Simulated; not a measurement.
```yaml
crystal:
  periodic: [false, false, false]
  atoms:
    - {symbol: Br, position_ang: [-0.809777, -0.653392, -2.347544]}
    - {symbol: C, position_ang: [-0.581459, 0.249848, -0.661365]}
    - {symbol: Si, position_ang: [1.151780, 0.584495, 0.040945]}
    - {symbol: Si, position_ang: [-0.440223, -0.729787, 0.960244]}
    - {symbol: H, position_ang: [-1.257723, 1.101428, -0.615233]}
    - {symbol: H, position_ang: [1.436353, 1.982468, 0.442560]}
    - {symbol: H, position_ang: [2.261549, -0.065502, -0.690006]}
    - {symbol: H, position_ang: [-0.319164, -2.195332, 0.799251]}
    - {symbol: H, position_ang: [-1.352736, -0.320525, 2.054050]}
basis:
  gaussian: {orbitals: def2-TZVP}
magnetization: {spin_polarized: true, initial_magnetization: 1}
hamiltonian: {xc: {name: RPBE}}
```

```sh
$ dft run in.yaml --threads 4 --pin off --events-out ev --progress --plain --max-ram 10444MiB
```

Output, abridged:

```
Error: a molecule whose nuclei and cores have a total charge of 74 cannot have a net charge of 0 together with 1 unpaired electrons
```

In this input the number of unpaired electrons doesn't fit the electron count. The input was rejected before any iteration.
